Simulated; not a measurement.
trans-Ni(CN)2(CNMe)2 (C6H6N4Ni), relaxed as a triplet with UKS PBE-D4/def2-SVP, starting from the PBE-D4/def2-SVP geometry of the neutral singlet. Force threshold 0.03 eV/Å.

The name describes the singlet; other states may take another shape. At PBE-D4/def2-SVP a singlet of charge 0 lies 1.50 eV below the triplet, each at its own geometry.

Start:

Cartesian coordinates in Å:
```
Ni -0.002 -0.003 0.004
C 0.262 1.776 -0.491
N 0.425 2.901 -0.803
C 1.700 -0.086 0.607
N 2.807 -0.141 0.999
C 4.133 -0.201 1.470
H 4.792 -0.625 0.686
H 4.188 -0.848 2.368
H 4.493 0.815 1.729
C -0.266 -1.781 0.502
N -0.435 -2.902 0.823
C -1.701 0.081 -0.603
N -2.806 0.136 -1.000
C -4.129 0.205 -1.478
H -4.814 0.487 -0.653
H -4.441 -0.781 -1.879
H -4.205 0.966 -2.281
```

```tsv
step	energy (eV)	largest force component (eV/Å)	SCF passes
1	-53283.7547	1.674	86
2	-53284.5147	1.086	42
3	-53285.0442	0.613	43
4	-53285.2710	0.514	33
5	-53285.4116	0.704	33
6	-53285.5182	0.887	31
7	-53285.5657	0.905	32
8 (rejected)	-53285.5618	1.187	30
9	-53285.5901	0.234	25
10	-53285.6035	0.193	25
11	-53285.6118	0.481	26
12	-53285.6168	0.031	25
13	-53285.6186	0.048	24
14	-53285.6196	0.067	25
15	-53285.6201	0.033	26
16	-53285.6204	0.058	25
17	-53285.6205	0.039	27
18	-53285.6206	0.013	26
```

Force components are those of the run's own axes.

End:

Cartesian coordinates in Å:
```
Ni 0.063 -0.062 -0.188
C -0.056 1.745 0.409
N -0.101 2.887 0.706
C 1.913 -0.250 0.133
N 3.007 -0.291 0.570
C 4.285 -0.316 1.163
H 5.037 -0.700 0.444
H 4.273 -0.974 2.056
H 4.575 0.708 1.476
C -0.499 -1.186 1.246
N -0.831 -1.945 2.087
C -1.584 -0.076 -1.109
N -2.707 -0.008 -1.462
C -4.068 0.096 -1.813
H -4.669 0.359 -0.918
H -4.433 -0.869 -2.219
H -4.204 0.885 -2.580
```

By distances, no bond broke or formed. The bond that changes most is Ni1–C12, from 1.81 to 1.89 Å (atoms count from 1).

No frequencies were taken in this run, so the end may be a saddle point.

Hardware: 2 threads of AMD EPYC 7R13 on a shared host and a share (18 GiB) of an NVIDIA H100 80GB HBM3. Wall time 76 s, peak host memory 0.9 GiB.
